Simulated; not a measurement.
`C[SiH2]BO` + BH₃ → `BB[SiH2]C` + H₂O at 600 K and 1 bar (formal exchange of groups at a B–O bond).

Calculated with an electronic-structure code (gas phase, PBE0-D4/def2-TZVP geometries, no zero-point term in ΔE). CCSD(T)/CBS adds triple-zeta CCSD(T) − MP2 to the extrapolated MP2 energy (def2 sets, frozen cores). This one scheme is used for every species. One conformer a species, not always the lowest.

```
    species  CCSD(T)/CBS energy (Eh)  H − E (kJ/mol)  S (J/(mol·K))
`C[SiH2]BO`               -431.35068           273.7          425.7
        BH₃                -26.55200            91.5          217.3
`BB[SiH2]C`               -381.47767           291.0          455.8
        H₂O                -76.37941            76.8          212.8
```

H − E and S are ideal-gas, rigid-rotor, harmonic terms from PBE0-D4/def2-TZVP, for one conformer and one mirror image of each species. 1 Eh = 2625.50 kJ/mol, R = 8.31446 J/(mol·K).

Question: By hand: ΔE, ΔH, ΔS and ΔG.

Answer: ΔE = (-381.47767) + (-76.37941) − (-431.35068) − (-26.55200) = 0.04560 Eh = 119.7 kJ/mol. Δ(H − E) = 291.0 + 76.8 − 273.7 − 91.5 = 2.6, so ΔH = 122.3 kJ/mol. ΔS = 455.8 + 212.8 − 425.7 − 217.3 = 25.6 J/(mol·K). ΔG = 122.3 − 600 × (25.6)/1000 = 106.9 kJ/mol.

Question: By hand: the equilibrium constant, and the temperature at which ΔG would vanish if ΔH and ΔS stayed fixed.

Answer: log₁₀ K = −ΔG/(RT ln 10) = -9.3. ΔG = 0 at ΔH/ΔS = 4777 K, far beyond where these terms or the molecules hold.

ΔH outweighs TΔS. A doubt of 5 kJ/mol in ΔE shifts log₁₀ K by 0.4 here. Other conformers and mirror images would add mixing entropy, several J/(mol·K) or more a flexible species. Modes under 60 cm⁻¹, often nearly free rotors, make the harmonic entropy too high. These are equilibria of isolated gas molecules and say nothing of rates. Largest T1 diagnostic: 0.013 (customary marks: 0.02 for closed shells, 0.045 for open ones).

Wall times of runs on species here (3 to 12 atoms): PBE0-D4/def2-TZVP relaxation (4 runs), 0.8 s to 1.8 min each; PBE0-D4/def2-TZVP vibrational analysis (4 runs), 0.8 s to 3.5 min each. They ran on 2 threads of Arm Neoverse V1 (where recorded). Some hosts were shared, so the times are rough. The program was a development build.
